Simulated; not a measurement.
All-electron atom: Mt I in [Rn] 5f14 6d7 7s2 (a chosen configuration; the ground configuration is not known). All-electron calculation, scalar-relativistic Kohn-Sham, PBE, spin-polarised, spherical densities, finite nucleus; open shells are filled with parallel spins first (spin-orbit coupling, left out, can overturn this in heavy ions); Fermi nuclear charge, rms radius 6.02 fm (estimated from 0.836 A^(1/3) + 0.57 fm). Program: a radial shooting solver on a logarithmic mesh with Libxc functionals.

X-ray form factor f0, the Fourier transform of the density (f0(0) = 109):

sin(theta)/lambda (1/angstrom)  f0 (electrons)
0.05                                   107.546
0.1                                    103.743
0.15                                    98.727
0.2                                     93.407
0.25                                    88.231
0.3                                     83.350
0.4                                     74.550
0.5                                     66.975
0.6                                     60.526
0.8                                     50.440
1                                       43.135
1.25                                    36.528
1.5                                     31.524
2                                       23.699

The run behind this took 0.36 s of wall time on one thread (processor not recorded).
